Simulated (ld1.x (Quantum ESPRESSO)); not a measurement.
**Building the ultrasoft potential for titanium (PBEsol, scalar-relativistic).**

* Element: titanium (Ti)
* Generator: ld1.x (Quantum ESPRESSO) 7.5
* Type: ultrasoft
* Functional: PBEsol
* Relativity: scalar-relativistic
* Frozen core: [Ar]
* Valence charge: 4
* Reference configuration: 3d2 4s2 4p0
* Partial waves: 4s (bound): rcut 2.25, rcutus 3.05 bohr; 4s channel at 1.1 Ry: rcut 2.25, rcutus 3.05 bohr; 4p (bound, empty): rcut 3.20, rcutus 3.95 bohr; 4p channel at 1.55 Ry: rcut 3.20, rcutus 3.95 bohr; 3d (bound): rcut 0.90, rcutus 1.20 bohr; 3d channel at 3.95 Ry: rcut 0.90, rcutus 1.20 bohr
* Local potential: all-electron potential smoothed inside 2.45 bohr (lloc = -1)
* Core correction: none
* Augmentation charge: PSQ, inside the norm-conserving radii

All-electron outer shells of the reference configuration (PBEsol, scalar-relativistic, ld1.x):

```tsv
shell	level (eV)	outermost node (bohr)	outermost maximum (bohr)
3s	-62.45	0.40	0.87
3p	-38.77	0.37	0.90
4s	-4.48	1.24	2.92
3d	-4.27	–	0.98
4p	-1.45	1.39	3.80
```

(1) Does the generator finish with these settings?

Results:

(1) No. ld1.x (Quantum ESPRESSO) 7.5 stopped with "chargeps: negative rho": the spherical valence density built from the smooth waves and the augmentation charge turned negative at some radius.

The run behind this lasted 0.11 s of wall time on one thread (processor not recorded).
